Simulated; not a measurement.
The numbers below are computed, except where a source is named.
Sc18+, 3 electrons, occupied as [He] 2s1.

Level of theory: Dirac Kohn-Sham, LDA (Slater exchange, Perdew-Wang correlation), spin-unpolarised, spherical densities, point nucleus (a radial shooting solver on a logarithmic mesh with Libxc functionals).

Energy parts (hartree):
| part | energy |
|---|---|
| total | -475.98109 |
| kinetic | 481.44882 |
| electron-nucleus | -980.18287 |
| Hartree | 35.77797 |
| exchange-correlation | -13.02501 |

Orbitals (lengths in bohr, moments of r in powers of bohr; r(max) is where P^2 peaks; r(90%) holds 90 % of the orbital's charge):
| orbital | occ. | eigenvalue (hartree) | r(max) | r(90%) | <1/r> | small-component weight |
|---|---|---|---|---|---|---|
| 1s1/2 | 2 | -199.2936 | 0.04775 | 0.129 | 20.86 | 5.69e-03 |
| 2s1/2 | 1 | -45.87608 | 0.2612 | 0.461 | 4.963 | 1.28e-03 |
| 2p1/2 | 0 | -44.51459 | 0.2045 | 0.413 | 4.904 | 1.26e-03 |
| 2p3/2 | 0 | -44.26319 | 0.2062 | 0.416 | 4.850 | 1.25e-03 |
| 3s1/2 | 0 | -19.53475 | 0.6687 | 1.00 | 2.154 | 5.47e-04 |

The highest occupied level is 2s1/2 at -1248.4 eV. For comparison, the ionisation energy in NIST's Atomic Spectra Database is 1288.0 eV (theoretical). In exact Kohn-Sham theory the highest level is minus the ionisation energy, but local and semilocal functionals leave it too shallow, through self-interaction and a potential that decays too fast; potentials with the right tail come closer.

Beside tabulated values, note that spin-unpolarised runs miss the spin-polarisation part of the exchange energy of open shells.

Cost: the calculation behind this took 0.04 s (wall time) on one thread (processor not recorded).
